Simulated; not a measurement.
Question: Species: neutral oganesson. Configuration: [Rn] 5f14 6d10 7s2 7p6 (a chosen configuration; the ground configuration is not known). Calculated with a radial shooting solver on a logarithmic mesh with Libxc functionals: Dirac Kohn-Sham, LDA (Slater exchange, Perdew-Wang correlation), spin-unpolarised, spherical densities, finite nucleus; Fermi nuclear charge, rms radius 6.14 fm. Some entries of the table are withheld. Estimate them.

orbital,occ.,eigenvalue (Ry),<1/r> (bohr^-1),<r> (bohr)
1s1/2,2,-16272.13,214.6,0.008833
2s1/2,2,-3398.531,58.83,0.03615
2p1/2,2,-3334.539,60.76,0.02739
2p3/2,4,-2249.903,30.63,0.04196
3s1/2,2,-922.9037,20.21,0.09683
3p1/2,2,-886.9404,20.56,0.08870
3p3/2,4,-622.2182,12.58,0.1147
3d3/2,4,(1),12.47,0.09741
3d5/2,6,(2),11.44,0.1042
4s1/2,2,-271.5839,8.504,0.2080
4p1/2,2,-252.8996,(3),0.2025
4p3/2,4,-176.1009,(4),0.2493
4d3/2,4,-145.9936,5.652,0.2401
4d5/2,6,-134.4011,5.279,0.2520
4f5/2,6,-95.04647,5.075,0.2307
4f7/2,8,-91.57579,4.937,0.2362
5s1/2,2,-75.07797,3.939,0.4076
5p1/2,2,-66.30494,(5),0.4109
5p3/2,4,-43.34628,(6),0.4999
5d3/2,4,-30.31101,2.624,0.5221
5d5/2,6,-27.20698,2.469,0.5470
6s1/2,2,-16.06602,1.801,0.8059
6p1/2,2,-12.60667,1.704,0.8446
5f5/2,6,-11.55289,2.140,0.6062
5f7/2,8,-10.83173,2.083,0.6204
6p3/2,4,-7.11451,1.264,1.055
6d3/2,4,-2.89568,1.039,1.261
6d5/2,6,-2.38090,0.9681,1.344
7s1/2,2,-1.99929,0.7319,1.808
7p1/2,2,-1.09268,0.6272,2.089
7p3/2,4,-0.41913,0.4253,2.969

Answer: 
(1) 3d3/2 eigenvalue (Ry): -561.0772
(2) 3d5/2 eigenvalue (Ry): -519.2158
(3) 4p1/2 <1/r> (bohr^-1): 8.520
(4) 4p3/2 <1/r> (bohr^-1): 5.817
(5) 5p1/2 <1/r> (bohr^-1): 3.866
(6) 5p3/2 <1/r> (bohr^-1): 2.819

The calculation behind this took 0.29 s of wall time on one thread of Arm Neoverse N1. The host was shared with other jobs.
